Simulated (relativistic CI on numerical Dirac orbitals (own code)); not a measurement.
Pa V: computed level list

Calculated at this level of theory: Dirac-Coulomb-Breit CI, separate exchange-only KLI orbitals for each configuration, a model potential for QED, valence Slater integrals scaled by 0.7 (own radial code, finite nucleus).

Configuration list (outside the closed core [Rn]): 5f.

The lowest level is 5f ²F°5/2, with 100 % of that term; Hund's rules for 5f give ²F° with J = 5/2, in agreement.

| No. | Configuration | Term | J | E (eV) | % | Landé g | Lifetime (s) |
| --- | --- | --- | --- | --- | --- | --- | --- |
| 1 | 5f | ²F° | 5/2 | 0.0000 | 100 | 0.856 |  |
| 2 | 5f | ²F° | 7/2 | 0.6820 | 100 | 1.143 | 5.20e-01 |

Energies count from the lowest computed level; ° marks odd parity; lifetimes are radiative, by E1, M1, E2, M2 decay to levels of this space only.

The mean weight of the leading LS term, summed over parents, in these 2 levels is 100 %, and that of the leading jj configuration (from the same eigenvectors) 100 %.

One configuration and one scale for all Slater integrals: terms of lower spin can come out thousands of cm⁻¹ low, and their order can be wrong.

Run time: the calculation behind this needed 0.4 s (wall time) on one thread (processor not recorded).
